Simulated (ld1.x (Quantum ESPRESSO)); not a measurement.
Ni: PAW pseudisation with PBE, scalar-relativistic reference atom.

```json
{
  "Element": "Ni (Z = 28)",
  "Generator": "ld1.x (Quantum ESPRESSO) 7.5",
  "Type": "PAW",
  "Functional": "PBE",
  "Relativity": "scalar-relativistic",
  "Frozen core": "[Ne] 3s2",
  "Valence charge": "16",
  "Reference configuration": "3p6 3d8 4s1.5 4p0 (charge +0.5)",
  "Partial waves": "4s (bound): rcut 2.30, rcutus 2.50 bohr; 4s channel at -0.15 Ry: rcut 2.30, rcutus 2.50 bohr; 3p (bound): rcut 1.20, rcutus 1.35 bohr; 4p (bound, empty): rcut 1.20, rcutus 1.35 bohr; 3d (bound): rcut 0.90, rcutus 1.10 bohr; 3d channel at 1.25 Ry: rcut 0.90, rcutus 1.10 bohr",
  "Local potential": "all-electron potential smoothed inside 0.90 bohr (lloc = -1)",
  "Core correction": "Bessel-smoothed model core inside 1.10 bohr",
  "Augmentation charge": "PSQ, inside the norm-conserving radii"
}
```

All-electron outer shells of the reference configuration (PBE, scalar-relativistic, ld1.x):

| shell | level (eV) | outermost node (bohr) | outermost maximum (bohr) |
| --- | --- | --- | --- |
| 3s | -115.41 | 0.30 | 0.64 |
| 3p | -75.74 | 0.27 | 0.65 |
| 3d | -13.20 | – | 0.63 |
| 4s | -9.28 | 0.92 | 2.18 |
| 4p | -4.22 | 1.00 | 2.87 |

**Question.** Does the generator finish with these settings?

**Answer.** Yes, a potential is produced and its reference levels are reproduced.

**Question.** Is the overlap operator S = 1 + Σ q|β⟩⟨β| positive definite (Bessel basis up to 400 Ry)?

**Answer.** No: its lowest eigenvalue is -0.940, in the p channel, so the generalised eigenproblem breaks down once the basis is large enough.

**Question.** Tests: 3p6 3d8 4s2 4p0; 3p6 3d8 4s1 4p0; 3p6 3d8 4s0 4p0; 3p6 3d8.5 4s1.5 4p0; 3p6 3d7 4s2 4p0; 3p6 3d9 4s0 4p0; 3p6 3d7 4s0 4p0. Which has the largest error in its energy relative to the reference configuration, and how large is it?

**Answer.** 3p6 3d7 4s0 4p0, with +28 meV (all-electron minus pseudo) on +60.42 eV.

The ghost test of this file was not conclusive. Its overlap operator is not positive definite in a basis up to 400 Ry (lowest eigenvalue s -0.24, p -0.94), so the file is unfit for use: the generalised eigenproblem breaks down once the basis is large enough, and its test numbers describe a broken file.

Run time: the calculation behind this took 2.7 s of wall time on one thread (processor not recorded).
